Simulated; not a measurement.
## Ligand exchange: C4H9I + BH2(NH2) → C4H11N + BH2I

Species: C4H9I (tert-butyl iodide) `CC(C)(C)I`, singlet; BH2(NH2), singlet; C4H11N (tert-butylamine) `CC(C)(C)N`, singlet; BH2I `BI`, singlet. The partners trade I for NH2: C–I and B–NH2 bonds give way to C–NH2 and B–I.

Shapes, held fixed at every level: PBE0-D4/def2-TZVP. Flexible molecules stand in one conformer, not always the lowest. Programs: an electronic-structure code. The zero-point and thermal change to 298 K, harmonic and unscaled (PBE0-D4/def2-TZVP), is -2.7 kJ/mol.

(1) Estimate ΔH(298 K) of this reaction.

## Answers

(1) The highest level, CCSD(T)/def2-TZVPP, gives ΔH(298 K) = +97.6 kJ/mol; the levels span +91.6 to +104.8. The column of differences is taken from that level and isn't an error. No measured value is set beside it here. For atoms past krypton def2 sets carry core potentials with scalar relativity. Outer-core shells of I are correlated in most correlated rows, in sets that cover them unevenly.

```
               level                    kind  ΔH(298 K) (kJ/mol)  less CCSD(T)/def2-TZVPP
    SPW92/def2-TZVPP                     LDA              +104.8                     +7.2
   PBE-D4/def2-TZVPP                     GGA              +102.8                     +5.2
r2SCAN-D4/def2-TZVPP                meta-GGA              +100.6                     +3.0
 BHLYP-D4/def2-TZVPP           global hybrid              +102.7                     +5.1
  wB97X-V/def2-TZVPP  range-separated hybrid               +95.2                     -2.4
       CCSD/def2-SVP   coupled cluster or CI               +91.6                     -6.0
     CCSD/def2-TZVPP   coupled cluster or CI               +94.7                     -2.9
  CCSD(T)/def2-TZVPP   coupled cluster or CI               +97.6                      0.0
```

Timing: 32 timed runs behind this (inputs of 4 to 16 atoms) took 0.35 s to 10 min of wall time each (median 3.8 s), on 2 to 4 threads of AMD EPYC 7R13 or Arm Neoverse V1 (where recorded), plus one NVIDIA H100 GPU for 8 of the runs. Some hosts and some GPUs were shared with other jobs. The program was a development build.
